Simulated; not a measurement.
`C=C([SiH3])BN` and `BOC(=C)[SiH3]` differ in one atom or group.

PBE0-D4/def2-TZVP geometries, multiplicity 1. Each molecule was computed in one conformer, which needn't be the lowest.

```csv
property,`C=C([SiH3])BN`
HOMO energy (PBE0/def2-TZVPP) / eV,-7.76
HOMO–LUMO gap (ωB97M-V/def2-TZVPP) / eV,11.05
HOMO–LUMO gap (B3LYP/def2-TZVPP) / eV,6.32
LUMO energy (ωB97M-V/def2-TZVPP) / eV,1.09
HOMO–LUMO gap (PBE0/def2-TZVPP) / eV,6.76
LUMO energy (PBE0/def2-TZVPP) / eV,-1.00
```

(1) What does the change do to each property? (Best estimate.)

## Answers

(1) The calculation gave: 
```json
{"property": "HOMO energy (PBE0/def2-TZVPP) / eV", "`BOC(=C)[SiH3]`": "-7.64", "shift": "0.12"}
{"property": "HOMO–LUMO gap (ωB97M-V/def2-TZVPP) / eV", "`BOC(=C)[SiH3]`": "10.81", "shift": "-0.24"}
{"property": "HOMO–LUMO gap (B3LYP/def2-TZVPP) / eV", "`BOC(=C)[SiH3]`": "6.23", "shift": "-0.09"}
{"property": "LUMO energy (ωB97M-V/def2-TZVPP) / eV", "`BOC(=C)[SiH3]`": "0.96", "shift": "-0.13"}
{"property": "HOMO–LUMO gap (PBE0/def2-TZVPP) / eV", "`BOC(=C)[SiH3]`": "6.68", "shift": "-0.08"}
{"property": "LUMO energy (PBE0/def2-TZVPP) / eV", "`BOC(=C)[SiH3]`": "-0.96", "shift": "0.04"}
```

B3LYP here is the variant with VWN-RPA as its local correlation; programs differ in this.

Positive LUMOs are unbound, so they and the gaps depend on the basis.

Wall-clock times of runs on species here (12 to 13 atoms): PBE0-D4/def2-TZVPP single point (2 runs), 2.8 to 3.3 s each; B97M-V/def2-TZVPP single point, 10 s; wB97M-V/def2-TZVPP single point (2 runs), 9 to 13 s each; PBE0-D4/def2-TZVP relaxation (2 runs), 23 to 30 s each; PBE0-D4/def2-TZVP vibrational analysis, 3.3 min. They ran on 4 threads of AMD EPYC 7B13 or Arm Neoverse V1. The hosts were shared with other jobs. The program was a development build.
